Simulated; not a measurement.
Results of a calculation; reference values are marked as such.
Task: The table gives one normalised radial function P(r) = r R(r) (large component) of Pu53+ in [Kr] 4d5 (r in bohr). Code: a radial shooting solver on a logarithmic mesh with Libxc functionals. Model: Dirac Kohn-Sham, exchange-only PBE, spin-unpolarised, spherical densities, finite nucleus; open shells fill j = l - 1/2 first; Fermi nuclear charge, rms radius 5.8948 fm.

r          P
0.001384  0.0002
0.001759  0.0003
0.002236  0.0007
0.002842  0.0013
0.003585  0.0025
0.004557  0.0048
0.005793  0.0094
0.007364  0.0181
0.009362  0.0343
0.0119    0.0642
0.01501   0.1152
0.01908   0.2059
0.02426   0.3568
0.03083   0.5946
0.0392    0.9438
0.04943   1.3932
0.06284   1.9370
0.07989   2.4568
0.1016    2.7824
0.1291    2.7393
0.1628    2.2896
0.207     1.5415
0.2631    0.7967
0.3345    0.2954
0.4252    0.0720
0.5363    0.0111
0.6817    0.0008
0.8667    0.0000

Which n and l does it have? It may be an empty orbital.

Result: n = 3, l = 2: the number of nodes gives n - l - 1 = 0, the rise at small r points to l (this Dirac orbital starts outside the nucleus as r^gamma with gamma = sqrt((l + 1)^2 - (Z/c)^2) = 2.92; the j = 5/2 orbital of l + 1 starts with the same power, but with a smaller coefficient, and then steepens), and the extent must fit the shell. The curve is that of 3d5/2; the two j differ most near the nucleus, where j = l - 1/2 has the larger amplitude, and in heavy atoms j = l - 1/2 is also the more compact. 3d5/2: eigenvalue -6420.7 eV, 0 radial nodes, <r> = 0.135 bohr, 90 % of the charge inside 0.207 bohr.

Time and hardware: the run behind this took 0.13 s of wall time on one thread (processor not recorded).
